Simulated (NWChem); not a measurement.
Molecule: AlAsH5F; SMILES of its parts [AsH3].[F][AlH2]

```xyz
8

Al    -0.6630     1.5010     0.0000
H     -1.4166     1.5276     1.4133
H     -1.4170     1.5286    -1.4132
F      0.9508     2.0360     0.0000
As     0.0588    -1.0755     0.0000
H      0.9423    -1.5772     1.1362
H      0.9355    -1.5805    -1.1401
H     -0.9228    -2.2431     0.0044
```
Atoms are numbered in this order, from 1.

Results from NWChem. Geometry: optimised at PBE-D3(BJ)/def2-SVP. Hybrids' shares of exact exchange are those that their runs print; pure functionals count as 0. The functionals differ in more than this share.

```
row                  share of exact exchange  highest occupied level (eV)
-------------------  -----------------------  ---------------------------
PBE/def2-TZVP                           0.00                        -6.72
B3LYP/def2-TZVP                         0.20                        -7.86
PBE0/def2-TZVP                          0.25                        -8.02
MPW1K/def2-TZVP                         0.43                        -9.00
BHandHLYP/def2-TZVP                     0.50                     withheld
```

Problem. Fit a straight line of the last column on the one before it, predict the withheld value, and compare with the run.

Solution. 
1. Means of the 4 shown rows: x = 0.220, y = -7.900. Slope Σ(x − x̄)(y − ȳ)/Σ(x − x̄)² = -0.4950/0.09380 = -5.277; intercept -6.739.
2. The shown rows scatter about the line by 0.039 (root mean square); the largest residual is -0.07, at B3LYP/def2-TZVP.
3. At x = 0.50 (BHandHLYP/def2-TZVP; beyond the shown range) the line gives -9.38.
4. The run gives -9.29, +0.09 from the line, 2.3 times the scatter.
